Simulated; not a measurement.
`O=C[O][GeH3]` + `O[SiH](O)F` → `O[SiH](F)[O][GeH3]` + `O=CO`  (ligand exchange at a Ge–O bond)

Isolated molecules relaxed with PBE0-D4/def2-TZVP; ΔE leaves out vibrations. CCSD(T)/CBS adds triple-zeta CCSD(T) − MP2 to the extrapolated MP2 energy (def2 sets, frozen cores). This one scheme is used for every species. Functionals use def2-TZVPP. B3LYP here is the variant with VWN-RPA as its local correlation; programs differ in this. HSE06 is defined as in plane-wave codes. For Ge outer-core shells are correlated without core-valence functions, which leaves a few kJ/mol of doubt a bond. Scalar relativity is left out up to krypton. One conformer a species, not always the lowest.

```
             level  ΔE (kcal/mol)
          PBE-QIDH           -1.4
            revPBE           -1.0
              PBE0           -1.3
             B3LYP           -1.4
             HSE06           -1.3
     CCSD/def2-SVP           -3.4
  CCSD(T)/def2-SVP           -3.1
CCSD(T)/def2-TZVPP           -1.5
```

What does CCSD(T)/CBS give? (An estimate is asked.)

Computed: -1.3 kcal/mol. The listed levels differ from it by -0.1, 0.3, 0.0, -0.1, 0.0, -2.1, -1.8, -0.2 kcal/mol.

Largest T1 diagnostic among the species: 0.016.

At CCSD(T), def2-SVP lies −1.8 kcal/mol from the extrapolated value and def2-TZVPP −0.2 kcal/mol. Leaving LDA and LC-ωPBE aside and taking each functional with its dispersion term where it has one, the values, not all of them listed here, spread over 1.8 kcal/mol, from BHLYP-D4 to revPBE-D4. In def2-TZVPP, CCSD(T) changes the Hartree–Fock value by +1.9 kcal/mol (the triples alone add +0.4 kcal/mol) and MP2 changes it by +2.1 kcal/mol.

CCSD(T)/CBS has its own doubt, a few kJ/mol and more with outer-core shells, so smaller differences from it don't rank the levels.

Wall times of runs on species here (5 to 10 atoms): revPBE-D4/def2-TZVPP single point (4 runs), 1.1 to 1.4 s each; LC-wPBE/def2-TZVPP single point (4 runs), 1.6 to 2.2 s each; PBE0-D4/def2-TZVPP single point (4 runs), 1.6 to 2.4 s each; CCSD(T)/def2-SVP single point (4 runs), 1.2 to 6.5 s each; PBE0-D4/def2-TZVP relaxation (4 runs), 11 to 40 s each; PBE0-D4/def2-TZVP vibrational analysis (4 runs), 51 s to 1.8 min each. They ran on 2 to 4 threads of various AMD EPYC and Intel Xeon processors (where recorded). Some hosts were shared with other jobs. The program was a development build.
